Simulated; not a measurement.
Reactions of CH$_{5}$BBrN, SMILES `CB(N)Br`.

Calculated with an electronic-structure code (gas phase, PBE0-D4/def2-TZVP geometries, no zero-point term in ΔE). CBS: MP2 limit from def2 TZ/QZ plus the TZ coupled-cluster correction, frozen cores. This one scheme is used for every species. DFT in def2-TZVPP. For Br, Mg outer-core shells are correlated without core-valence functions, which leaves a few kJ/mol of doubt a bond. Scalar relativity is left out up to krypton. One conformer a species, not always the lowest.

```csv
reaction,ωB97X-V (kJ/mol),CCSD/CBS(def2) (kJ/mol)
`CB(N)Br` + `CO[Si](N)(O)O` → `COB(C)Br` + `N[Si](N)(O)O`,35,34
`CB(N)Br` + `BB(O)Br` → `NB(Br)Br` + `BB(C)O`,35,37
`CB(N)Br` + `[SiH3]Cl` → `CB(N)[SiH2]Cl` + HBr,98,102
`CB(N)Br` + CH₃OH → `COC` + `NBBr`,81,88
`CB(N)Br` + `N[SiH](O)F` → `NB(N)Br` + `C[SiH](O)F`,-16,-12
`CB(N)Br` + `[SH][Mg][Cl]` → `CB(Cl)Br` + `[NH2][Mg][SH]`,190,189
`CB(N)Br` + H₂O → `CB(N)O` + HBr,-30,-25
`CB(N)Br` + `C[SiH](O)P` → `CB(N)P` + `C[SiH](O)Br`,-15,-16
`CB(N)Br` + `CCF` → `NB(F)Br` + `CCC`,-147,-153
`CB(N)Br` + `C[SiH2]B(O)Cl` → `CB(N)B(O)Cl` + `C[SiH2]Br`,-19,-22
```

(1) Give the CCSD(T)/CBS values in the same order. (An estimate is asked.)

Largest T1 diagnostic: 0.013, for `CB(N)B(O)Cl`.

Results:

(1) The calculation gave: 33, 37, 100, 88, -12, 185, -23, -15, -152, -21 kJ/mol.

Wall-clock times of runs on species here: PBE0-D4/def2-TZVP vibrational analysis (26 runs), 0.8 s to 5.1 min each. They ran on 2 to 4 threads of various AMD EPYC, Arm Neoverse and Intel Xeon processors (where recorded). Some shared hosts; development build.
